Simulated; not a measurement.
Reactions of `[BH2][GeH2][CH2][SiH3]`.

Calculated with an electronic-structure code (gas phase, PBE0-D4/def2-TZVP geometries, no zero-point term in ΔE). CCSD(T)/CBS is the MP2 limit (def2-TZVPP, def2-QZVPP) plus CCSD(T) − MP2 in def2-TZVPP, frozen cores. This one scheme is used for every species. Functionals use def2-TZVPP. B3LYP here is the variant with VWN-RPA as its local correlation; programs differ in this. Triplets are unrestricted, without spin–orbit coupling. Elements past krypton have def2 core potentials. For Br, Ge, Sb outer-core shells are correlated without core-valence functions, which leaves a few kJ/mol of doubt a bond. Scalar relativity is left out up to krypton. Each species was taken in one conformer, which may not be the lowest.

```json
{"reaction": "`[BH2][GeH2][CH2][SiH3]` + `C=CBr` → `[BH2][GeH2][Br]` + `C=CC[SiH3]`", "CCSD(T)/CBS(def2) (kJ/mol)": "?"}
{"reaction": "`[BH2][GeH2][CH2][SiH3]` + PH₃ → `[SiH3][CH2][GeH2][PH2]` + BH₃", "CCSD(T)/CBS(def2) (kJ/mol)": "-33"}
{"reaction": "`[BH2][GeH2][CH2][SiH3]` + CH₃OH → `[BH2][GeH2][O]C` + `C[SiH3]`", "CCSD(T)/CBS(def2) (kJ/mol)": "-31"}
{"reaction": "`[BH2][GeH2][CH2][SiH3]` → `[BH2][GeH2][SiH3]` + `[CH2]` (triplet)", "CCSD(T)/CBS(def2) (kJ/mol)": "442"}
{"reaction": "`[BH2][GeH2][CH2][SiH3]` + `N[BH][SbH2]` → `[BH2][GeH2][BH]N` + `[SiH3][CH2][SbH2]`", "CCSD(T)/CBS(def2) (kJ/mol)": "?"}
{"reaction": "`[BH2][GeH2][CH2][SiH3]` + H₂ → `[BH2][GeH2][CH3]` + SiH₄", "CCSD(T)/CBS(def2) (kJ/mol)": "-15"}
{"reaction": "`[BH2][GeH2][CH2][SiH3]` → `B[SiH2][CH2][GeH3]`", "CCSD(T)/CBS(def2) (kJ/mol)": "14"}
{"reaction": "`[BH2][GeH2][CH2][SiH3]` + `CC(C)(F)S` → `[SiH3][CH2][GeH2][SH]` + `BC(C)(C)F`", "CCSD(T)/CBS(def2) (kJ/mol)": "-99"}
{"reaction": "`[BH2][GeH2][CH2][SiH3]` + `OB(F)F` → `FB(F)O[SiH3]` + `[BH2][GeH2][CH3]`", "CCSD(T)/CBS(def2) (kJ/mol)": "?"}
{"reaction": "`[BH2][GeH2][CH2][SiH3]` + `F[SiH2]C=S` → `[BH2][GeH2][F]` + `[SiH3]C[SiH2]C=S`", "CCSD(T)/CBS(def2) (kJ/mol)": "63"}
```

Task: Fill in the missing values. (Estimate.)

Result: The calculation gave: `[BH2][GeH2][CH2][SiH3]` + `C=CBr` → `[BH2][GeH2][Br]` + `C=CC[SiH3]`: -106.6 kJ/mol; `[BH2][GeH2][CH2][SiH3]` + `N[BH][SbH2]` → `[BH2][GeH2][BH]N` + `[SiH3][CH2][SbH2]`: +12.3 kJ/mol; `[BH2][GeH2][CH2][SiH3]` + `OB(F)F` → `FB(F)O[SiH3]` + `[BH2][GeH2][CH3]`: -81.8 kJ/mol.

Largest T1 diagnostic: 0.015, for `F[SiH2]C=S`.

Wall times of runs on species here (2 to 13 atoms): PBE0-D4/def2-TZVPP single point (27 runs), 0.05 to 6 s each; CCSD(T)/def2-QZVPP single point (7 runs), 0.15 to 87 s each; PBE0-D4/def2-TZVP relaxation (27 runs), 0.15 to 98 s each; MP2/def2-QZVPP single point (19 runs), 6 to 55 s each; CCSD(T)/def2-TZVPP single point (27 runs), 0.1 s to 5 min each; PBE0-D4/def2-TZVP vibrational analysis (22 runs), 0.15 s to 4.1 min each. They ran on 2 to 4 threads of various AMD EPYC, Arm Neoverse and Intel Xeon processors (where recorded). Some hosts were shared, and the program was a development build.
